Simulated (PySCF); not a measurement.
**A series of derivatives of O=CO[SiH](O)O**

Parent skeleton `[O:1]=[CH:2][O:3][SiH:4]([OH:5])[OH:6]`; one hydrogen on atom 4 is replaced by X. Hydrogens on one atom are averaged.

[PySCF 2.14: shielding tensors at PBE0/pcSseg-1 (GIAO); geometry from GFN2-xTB; non-relativistic Hamiltonian; isolated molecule; a single conformation; equivalent nuclei averaged]

Referencing at the same level of theory: 17O (336.08 ppm) vs H2O; TMS for 13C (186.93 ppm) and 29Si (349.16 ppm) and 1H (31.72 ppm).

Parent (X = H): O1 444.3, C2 166.7, O3 246.1, Si4 -54.8, O5/O6 58.7, H(C2) 8.07 ppm. Effects are Δδ = δ(X) − δ(H), positive for deshielding.

Known members:
```
      X    O1    C2     O3    Si4  O5/O6  H(C2)
   C2H5  -0.3  +0.1   -3.3  +16.9   -0.4  +0.03
NHCOCH3  -9.6  +0.1  -11.1  -13.6  +14.1  +0.05
  CH2CN  -0.2  -1.0  -10.5   +3.2   +3.6  -0.01
    CH3  -1.6  +0.2   +3.7  +18.4   +1.7  +0.00
   NMe2  -0.5  -0.8  -15.6  -13.1   -4.1  +0.01
```

Four more derivatives gave (Δδ, ppm):
```
compound    O1    C2     O3    Si4  O5/O6  H(C2)
       1  -3.0  -1.1   -9.9  -23.2   -9.8  -0.03
       2  -9.8  +0.1  -12.1  -14.1  +16.2  +0.06
       3  +3.1  -2.0   +2.7  +12.4  +10.8  -0.10
       4  -2.3  -0.7  -12.4  -17.9   -5.5  +0.03
```

Their substituents are N=CH2, NHCHO, OH, SSiH3. Which is which?

## Answers

1: X = OH (O=CO[Si](O)(O)O); 2: X = NHCHO (O=CN[Si](O)(O)OC=O); 3: X = SSiH3 (O=CO[Si](O)(O)S[SiH3]); 4: X = N=CH2 (C=N[Si](O)(O)OC=O).

Unscaled 17O shifts of doubly bonded oxygen tend to come out too high, by tens of ppm or more. Experimental scales use liquid or dissolved standards, which lie at an offset from isolated H2O (liquid H2O: subtract about 36 ppm).

Cost: 10 timed runs behind this (PBE0/pcSseg-1 NMR shielding; inputs of 10 to 18 atoms) needed 11 to 69 s of wall time each (median 48 s), on one thread of Arm Neoverse N1 (where recorded). Some hosts were shared with other jobs.
